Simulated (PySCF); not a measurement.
A calculated (TPSS, PySCF 2.14, cc-pwCVTZ-X2C, scalar relativity by spin-free X2C-1e) atom or ion has these occupied shells.

| shell | electrons | orbital energy (eV) | rms radius, mean of both spins (bohr) |
| --- | --- | --- | --- |
| 1s β | 1 | -106565.8 | 0.0161 |
| 1s α | 1 | -106565.8 | 0.0161 |
| 2s α | 1 | -19666.8 | 0.0650 |
| 2s β | 1 | -19666.8 | 0.0650 |
| 2p α | 3 | -16642.4 | 0.0608 |
| 2p β | 3 | -16642.4 | 0.0608 |
| 3s α | 1 | -4907.6 | 0.166 |
| 3s β | 1 | -4907.6 | 0.166 |
| 3p α | 3 | -4054.7 | 0.170 |
| 3p β | 3 | -4054.7 | 0.170 |
| 3d α | 5 | -3221.7 | 0.156 |
| 3d β | 5 | -3221.7 | 0.156 |
| 4s α | 1 | -1220.9 | 0.359 |
| 4s β | 1 | -1220.9 | 0.359 |
| 4p α | 3 | -939.72 | 0.385 |
| 4p β | 3 | -939.72 | 0.385 |
| 4d α | 5 | -627.75 | 0.405 |
| 4d β | 5 | -627.75 | 0.405 |
| 4f α | 7 | -299.83 | 0.411 |
| 4f β | 7 | -299.82 | 0.411 |
| 5s α | 1 | -261.75 | 0.757 |
| 5s β | 1 | -261.72 | 0.757 |
| 5p α | 3 | -176.55 | 0.851 |
| 5p β | 3 | -176.52 | 0.851 |
| 5d α | 5 | -79.954 | 1.03 |
| 5d β | 5 | -79.926 | 1.03 |
| 6s α | 1 | -40.302 | 1.70 |
| 6s β | 1 | -40.182 | 1.70 |
| 6p α | 3 | -20.325 | 2.09 |
| 6p β | 3 | -20.077 | 2.09 |
| 7s α | 1 | -3.929 | 4.59 |
| 7s β | 1 | -3.692 | 4.59 |
| 6d α | 1 | -2.806 | 3.83 |

**Question.** Name the element and its charge.

**Answer.** Ac (actinium, neutral), in [Rn] 6d1 7s2, 2D determinant.

Timing: the PySCF run behind this needed 58 s (wall time) on one thread of Arm Neoverse V1. The host was shared with other jobs, which can slow a run. Work shared with other runs, such as the integrals, isn't counted.
